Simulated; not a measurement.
Q: Coulomb parameter of the 4d shell of the molybdenum ion Mo2+ in the model configuration [Kr] 4d3 5s1, as a second difference U = [E(n + 0.5) + E(n - 0.5) - 2 E(n)] / (0.5)^2 with all orbitals relaxed. "Bare": the charge of the atom changes with n. "Screened": the 5s shell takes up the change at fixed total charge, which measures U(4d,4d) + U(5s,5s) - 2 U(4d,5s). Calculated with a radial shooting solver on a logarithmic mesh with Libxc functionals: scalar-relativistic Kohn-Sham, SCAN, spin-unpolarised, spherical densities, finite nucleus; meta-GGA in the generalised Kohn-Sham scheme; Fermi nuclear charge, rms radius 4.4091 fm. Estimate both.

A: U(bare) = 11.741 eV, U(screened by 5s) = 1.009 eV, against the Slater integral F0(4d,4d) = 14.875 eV with frozen orbitals.

Timing: 5 timed runs behind this took 0.11 to 0.15 s of wall time each (median 0.11 s), on one thread (processor not recorded).
